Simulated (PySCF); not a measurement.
The vertical singlet excitations below were computed for one of the candidates. Theory: TDDFT wB97X-D/def2-SVPD, vertical, gas phase, core orbitals frozen in the response in PySCF. Geometries: GFN2-xTB, one conformer each.

```csv
state,λ (nm),f
S1,160.0,0.0069
S2,157.2,0.012
S3,146.8,0.056
S4,142.6,0.0096
S5,139.3,0.014
S6,138.4,0.070
S7,136.6,0.066
S8,135.4,0.015
```

Triplets computed (Tamm–Dancoff): 7.46, 7.55, 8.14 eV.

Problem. Which structure fits? All have the formula C4H10ClFSi.
A. `C([SiH2]Cl)[C@H](CF)C`
B. `CC[C@@](C)(Cl)[SiH2]F`
C. `CC(C)(F)[SiH2]CCl`
D. `CCC[Si@H](F)CCl`

Solution. A. Its S1, at 7.75 eV, is the highest among the candidates; the nearest of the others has S1 at 6.87 eV. S1 is HOMO→LUMO (83%). Löwdin shares by element: HOMO carbon 31% or more, chlorine 30%, silicon 18% (atoms not listed hold the other 22%); LUMO silicon 30%, chlorine 26%, hydrogen 21% or more (atoms not listed hold the other 23%). At the same level the other candidates give, for their lowest levels:
- `CC[C@@](C)(Cl)[SiH2]F`: 183 nm (f 0.012); 173 nm (f 0.002); 171 nm (f 0.008); 153 nm (f 0.002); 151 nm (f 0.024); T1 6.13 eV; HOMO -9.93, LUMO 1.67 eV
- `CC(C)(F)[SiH2]CCl`: 181 nm (f 0.037); 169 nm (f 0.003); 163 nm (f 0.002); 159 nm (f 0.008); 153 nm (f 0.012); T1 6.22 eV; HOMO -9.72, LUMO 1.81 eV
- `CCC[Si@H](F)CCl`: 181 nm (f 0.011); 170 nm (f 0.005); 159 nm (f 0.004); 155 nm (f 0.014); 149 nm (f 0.010); T1 6.22 eV; HOMO -10.07, LUMO 1.69 eV

The values belong to the conformer `[CH3:1][C@@H:2]([CH2:3][F:4])[CH2:5][SiH2:6][Cl:7]`: C1–C2–C3–F4 -171°, C1–C2–C5–Si6 170°, C2–C5–Si6–Cl7 -48°.

Without π bonds the low states are Rydberg-like; a valence basis with one diffuse set may place them up to an eV too high.

Cost: 4 timed runs behind this (TDDFT wB97X-D/def2-SVPD; inputs of 17 atoms) took 67 s to 2 min of wall time each, on one thread of Arm Neoverse N1 or Arm Neoverse V1. The hosts were shared with other jobs.
